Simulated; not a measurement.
Calculated with an electronic-structure code (gas phase, PBE0-D4/def2-TZVP geometries, no zero-point term in ΔE). CBS: MP2 limit from def2 TZ/QZ plus the TZ coupled-cluster correction, frozen cores. This one scheme is used for every species. DFT in def2-TZVPP. B3LYP here is the variant with VWN-RPA as its local correlation; programs differ in this. def2 core potentials past Kr. For Sn outer-core shells are correlated without core-valence functions, which leaves a few kJ/mol of doubt a bond. One conformer a species, not always the lowest.

Consider the redistribution: `[CH3][SnH]([OH])[F]` + `[NH2][AlH2]` → `[NH2][SnH]([OH])[F]` + `[CH3][AlH2]`.

```csv
level,ΔE (kJ/mol),difference from CCSD(T)/CBS
BLYP-D4,89.8,-0.8
B3LYP-D4,90.5,-0.1
PBE-QIDH,88.8,-1.8
PBE,86.2,-4.4
revPBE,84.8,-5.8
BLYP,90.1,-0.5
r2SCAN,89.3,-1.3
PBE0,86.8,-3.8
B3LYP,90.7,0.1
CAM-B3LYP,90.9,0.3
HF/def2-SVP,92.9,2.3
MP2/def2-SVP,91.1,0.5
CCSD/def2-TZVPP,91.1,0.5
HF/def2-QZVPP,89.1,-1.5
HF/CBS(def2),89.1,-1.5
CCSD/CBS(def2),91.1,0.5
CCSD(T)/CBS,90.6,0
```

Largest T1 diagnostic among the species: 0.014.

Leaving LDA and LC-ωPBE aside and taking each functional with its dispersion term where it has one, the values, not all of them listed here, spread over 7.1 kJ/mol, from revPBE-D4 to BHLYP-D4. LDA lies +3.5 kJ/mol from PBE without D4.

CCSD(T)/CBS has its own doubt, a few kJ/mol and more with outer-core shells, so smaller differences from it don't rank the levels.

Wall times of runs on species here (6 to 9 atoms): BLYP-D4/def2-TZVPP single point (4 runs), 1.2 to 2 s each on 2 to 4 threads; CCSD(T)/def2-QZVPP single point (2 runs), 77 s to 6.2 min each on 2 threads. The processor was Arm Neoverse V2 (where recorded). Some hosts were shared with other jobs. The program was a development build.
